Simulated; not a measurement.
Geometry (Å), basis def2-TZVPD:
```xyz
3

Sb    -0.61153    -0.48845     0.87283
I     -1.01211     1.89001    -0.40904
I      1.60056    -1.41999    -0.43086
```

Output of a run of the program:

```
WARN dft: RAYON_NUM_THREADS=1 ignored (pool sized by the plan → 1); use --threads N
Functional definition: PBE0
integrals: 0.11 GiB planned
1401 factors; their error is unknown
mean field: 1.34 GiB planned
mean field evaluation 1: about -22731.6726 eV, gradient 1.4e1 eV
mean field evaluation 2: about -22730.7753 eV, gradient 2.1e1 eV
mean field evaluation 4: about -22732.7074 eV, gradient 1.5e0 eV
mean field evaluation 8: about -22732.7255 eV, gradient 6.5e-2 eV
mean field evaluation 16: about -22733.3658 eV, gradient 3.6e-3 eV
mean field evaluation 32: about -22733.3687 eV, gradient 1.6e-2 eV
mean field evaluation 64: about -22733.4783 eV, gradient 1.9e-5 eV
mean field evaluation 96: about -22733.3648 eV, gradient 1.2e-1 eV
mean field -22733.47834243 eV, -835.4399197792 hartree, gradient 4.0e-6 eV, S^2 2.014280; 11 other end points of the search recorded, 0 dependent functions left out
reference -22733.47837066 eV, -835.4399208168 hartree; 37, 35 occupied and 137, 139 virtual orbitals, 1401 factors
Total energy: -22733.47837066 eV, -835.4399208168 hartree
```

Task: Write an input that produces this run.

Result: This is not unique; one that fits is 
Input:
```yaml
crystal:
  periodic: [false, false, false]
  atoms:
    - {symbol: Sb, position_ang: [-0.61153293, -0.48845125, 0.87283156]}
    - {symbol: I, position_ang: [-1.01210683, 1.89001114, -0.40903937]}
    - {symbol: I, position_ang: [1.60056305, -1.41999201, -0.43085515]}
basis:
  gaussian:
    orbitals: def2-TZVPD
hamiltonian:
  xc: {name: PBE0}
total_charge: 1
magnetization: {spin_polarized: true, initial_magnetization: 2}
```
